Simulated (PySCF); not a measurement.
Fill in the blanks.

Compound: C₄H₃FN₂O₃.
SMILES: `COC(=O)c1nc(F)no1`

Conformer (atom-mapped SMILES and torsion angles): `[CH3:1][O:2][C:3](=[O:4])[c:5]1[n:6][c:7]([F:8])[n:9][o:10]1`: C1–O2–C3–O4 0°, O2–C3–C5–N6 0°.

| property | level | value |
| --- | --- | --- |
| point group of the GFN2-xTB geometry | GFN2-xTB | Cs |
| rotational constants A, B, C of the GFN2-xTB geometry | GFN2-xTB | 3.721, 0.779, 0.647 GHz |
| dipole moment | CAM-B3LYP/def2-SVPD | 3.36 D |
| HOMO energy | CAM-B3LYP/def2-SVPD | -10.47 eV |
| LUMO energy | CAM-B3LYP/def2-SVPD | -1.53 eV |
| lowest singlet excitation | TDDFT CAM-B3LYP/def2-SVPD | ? |
| strongest line among the 8 lowest singlet transitions | TDDFT CAM-B3LYP/def2-SVPD | ? |
| lowest triplet excitation (Tamm–Dancoff) | TDA CAM-B3LYP/def2-SVPD | ? |
| static isotropic polarisability | CAM-B3LYP/def2-SVPD | ? |
| electronic spatial extent ⟨r²⟩ about the centre of nuclear charge | CAM-B3LYP/def2-SVPD | ? |

Electronic properties: PySCF, gas phase, density fitting.

**Question.** What is the electronic spatial extent ⟨r²⟩ about the centre of nuclear charge?

**Answer.** 1587 bohr².

**Question.** The strongest line among the 8 lowest singlet transitions?

**Answer.** S3 at 6.02 eV (206 nm, f = 0.241).

**Question.** Give the lowest triplet excitation (Tamm–Dancoff).

**Answer.** 4.10 eV.

**Question.** The lowest singlet excitation?

**Answer.** 4.98 eV (249 nm, f = 0.000).

**Question.** What is the static isotropic polarisability?

**Answer.** 69.8 au.

The polarisability is 10.35 Å³ as a volume (1 au = 0.148185 Å³), or 0.94 au for each of the 74 electrons. The principal polarisabilities are 45.0, 69.8 and 94.7 au; their mean is the isotropic value. The dipole matches unit charges of opposite sign 0.70 Å apart (1 e·Å = 4.8032 D).

One conformer stands for the species.

The TDDFT CAM-B3LYP/def2-SVPD run behind this (13 atoms in its input) needed 59 s (wall time) on one thread (processor not recorded).
